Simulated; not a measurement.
Reaction (silylene loss): `N[CH2][Zn][SiH3]` → `N[CH2][ZnH]` + `[SiH2]`

Gas-phase electronic energies from the program, PBE0-D4/def2-TZVP geometries. CBS: MP2 limit from def2 TZ/QZ plus the TZ coupled-cluster correction, frozen cores. This one scheme is used for every species. DFT in def2-TZVPP. B3LYP here is the variant with VWN-RPA as its local correlation; programs differ in this. Scalar relativity is left out up to krypton. Each species was taken in one conformer, which may not be the lowest.

`N[CH2][Zn][SiH3]`:

```xyz
11

N     2.052   -0.357   -1.445
C     1.708   -0.516   -0.021
Zn   -0.154   -0.043    0.485
Si   -2.424    0.570    0.906
H     1.456   -0.928   -2.030
H     1.921    0.600   -1.747
H     2.414    0.080    0.565
H     1.917   -1.552    0.263
H    -3.392   -0.252    0.121
H    -2.703    1.996    0.561
H    -2.793    0.403    2.343
```

`N[CH2][ZnH]`:

Cartesian coordinates in Å:
```
N 0.616 0.841 0.678
C -0.059 -0.417 0.342
Zn -0.431 -0.499 -1.584
H 0.005 1.633 0.529
H 0.879 0.865 1.657
H -0.951 -0.633 0.948
H 0.640 -1.239 0.536
H -0.699 -0.552 -3.105
```

`[SiH2]`:

```xyz
3

Si    0.184   -0.683   -0.078
H     0.924    0.645   -0.210
H    -1.109    0.038    0.288
```

| level | ΔE (kcal/mol) |
| --- | --- |
| B3LYP-D4 | 60.2 |
| r2SCAN0-D4 | 66.4 |
| PBE | 63.7 |
| HF/def2-QZVPP | 54.3 |

(1) What does CCSD(T)/CBS give? (Best estimate.)

Largest T1 diagnostic among the species: 0.014.

Results:

(1) The program gave: +60.9 kcal/mol. The listed levels differ from it by -0.7, 5.5, 2.8, -6.6 kcal/mol.

From BLYP to BHLYP (50 % exact exchange), in def2-TZVPP and without D4, ΔE moves by +2.5 kcal/mol. Leaving LDA and LC-ωPBE aside and taking each functional with its dispersion term where it has one, the values, not all of them listed here, spread over 7.9 kcal/mol, from ωB97M-V to r2SCAN-D4. LDA lies +6.3 kcal/mol from PBE without D4. The D4 term adds +1.7 kcal/mol with B3LYP and +1.0 kcal/mol with PBE0; it sums over pairs of atoms, weighted by their polarisabilities, and B3LYP, whose exchange is more repulsive, gets the larger term.

Wall-clock times of runs on species here (3 to 11 atoms): CCSD(T)/def2-TZVPP single point, 0.35 s on 2 threads; LC-wPBE/def2-TZVPP single point (2 runs), 1.7 to 2.8 s each on 2 to 4 threads; PBE0-D4/def2-TZVPP single point (3 runs), 0.25 to 4.3 s each on 2 to 4 threads; B3LYP-D4/def2-TZVPP single point (3 runs), 0.3 to 7 s each on 2 to 4 threads; wB97M-V/def2-TZVPP single point (3 runs), 0.85 to 13 s each on 2 to 4 threads; PBE0-D4/def2-TZVP vibrational analysis (3 runs), 0.9 s to 1.8 min each on 2 to 4 threads. They ran on Arm Neoverse V2 or Intel Xeon Platinum 8259CL (where recorded). Some hosts were shared with other jobs. The program was a development build.
